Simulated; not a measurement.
Species: the actinium ion Ac4+. Configuration: [Hg] 6p5 (the NIST ground configuration). All-electron calculation, Dirac Kohn-Sham, PBE, spin-unpolarised, spherical densities, finite nucleus; open shells are shared between the two j in proportion to 2j + 1; Fermi nuclear charge, rms radius 5.6697 fm. Program: a radial shooting solver on a logarithmic mesh with Libxc functionals.

Radial electron density D(r) = 4 pi r^2 rho(r):

```
   r/bohr * D(r) (the largest magnitude, 170, reaches the edge; | marks zero)
  0.00102 |     *
  0.00136 |        *
 0.001828 |            *
 0.002458 |                  *
 0.003305 |                         *
 0.004443 |                                *
 0.005974 |                                      *
 0.007968 |                                          *
  0.01071 |                                          *
   0.0144 |                                        *
  0.01936 |                                      *
  0.02603 |                                          *
    0.035 |                                                   *
  0.04669 |                                                      *
  0.06277 |                                               *
  0.08439 |                                            *
   0.1135 |                                                   *
   0.1525 |                                              *
   0.2051 |                                *
   0.2735 |                                   *
   0.3678 |                                *
   0.4944 |                *
   0.6648 |           *
   0.8938 |       *
    1.192 |   *
    1.603 | *
    2.155 |*
    2.897 *
    3.895 *
    5.237 *
```

D(r) has 4 maxima, at r = 0.00935, 0.0441, 0.123, 0.308 bohr, and minima at 0.0189, 0.0779, 0.220 bohr, inside which lie 2.05, 10.93, 30.19 electrons.

Run time: the calculation behind this needed 0.21 s of wall time on one thread (processor not recorded).
